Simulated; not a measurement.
Species: Ba II. Configuration: [Kr] 4d10 5s2 5p5.5 6s1.5 (fractional occupations, a model configuration).

Calculated with a radial shooting solver on a logarithmic mesh with Libxc functionals: scalar-relativistic Kohn-Sham, PBE, spin-polarised, spherical densities, point nucleus; open shells are filled with parallel spins first (spin-orbit coupling, left out, can overturn this in heavy ions).

Energy parts (eV):
part                      energy
total                 -221366.07
kinetic                233699.18
electron-nucleus      -535200.15
Hartree                 85501.11
exchange-correlation    -5366.21

Orbitals (lengths in bohr, moments of r in powers of bohr; <r^-3> diverges for s and p1/2):
| orbital | occ. | eigenvalue (eV) | <1/r> | <r^2> | <r^4> | <r^-3> |
|---|---|---|---|---|---|---|
| 1s up | 1 | -37268.90 | 60.70 | 0.0008883 | 2.074e-06 | - |
| 1s down | 1 | -37268.87 | 60.70 | 0.0008883 | 2.074e-06 | - |
| 2s up | 1 | -5897.839 | 13.96 | 0.01421 | 0.0003466 | - |
| 2s down | 1 | -5897.822 | 13.96 | 0.01421 | 0.0003466 | - |
| 2p up | 3 | -5289.365 | 13.27 | 0.01129 | 0.0002524 | 7026 |
| 2p down | 3 | -5289.339 | 13.27 | 0.01129 | 0.0002524 | 7026 |
| 3s up | 1 | -1251.610 | 5.044 | 0.09738 | 0.01437 | - |
| 3s down | 1 | -1251.582 | 5.044 | 0.09738 | 0.01437 | - |
| 3p up | 3 | -1056.566 | 4.784 | 0.09745 | 0.01504 | 1382 |
| 3p down | 3 | -1056.535 | 4.784 | 0.09745 | 0.01504 | 1382 |
| 3d up | 5 | -773.3770 | 4.535 | 0.08388 | 0.01272 | 189.9 |
| 3d down | 5 | -773.3469 | 4.535 | 0.08388 | 0.01272 | 189.9 |
| 4s up | 1 | -252.2908 | 2.084 | 0.5123 | 0.3826 | - |
| 4s down | 1 | -252.2292 | 2.084 | 0.5122 | 0.3825 | - |
| 4p up | 3 | -189.3793 | 1.919 | 0.5820 | 0.5087 | 288.8 |
| 4p down | 3 | -189.3158 | 1.919 | 0.5818 | 0.5081 | 288.8 |
| 4d up | 5 | -98.0485 | 1.655 | 0.7435 | 0.9098 | 31.91 |
| 4d down | 5 | -97.9628 | 1.655 | 0.7424 | 0.9061 | 31.93 |
| 5s up | 1 | -41.6632 | 0.8105 | 2.965 | 12.92 | - |
| 5s down | 1 | -41.2320 | 0.8116 | 2.962 | 12.90 | - |
| 5p up | 3 | -26.4526 | 0.6903 | 4.025 | 24.76 | 40.40 |
| 5p down | 2.5 | -25.9992 | 0.6906 | 4.025 | 24.79 | 40.48 |
| 6s up | 1 | -8.4944 | 0.3031 | 19.34 | 542.2 | - |
| 6s down | 0.5 | -8.1082 | 0.3019 | 19.57 | 558.8 | - |

The highest occupied level is 6s down at -8.108 eV. The density falls to 0.001 e/bohr^3 at r = 5.03 bohr.

Timing: the calculation behind this took 0.2 s (wall time) on one thread (processor not recorded).
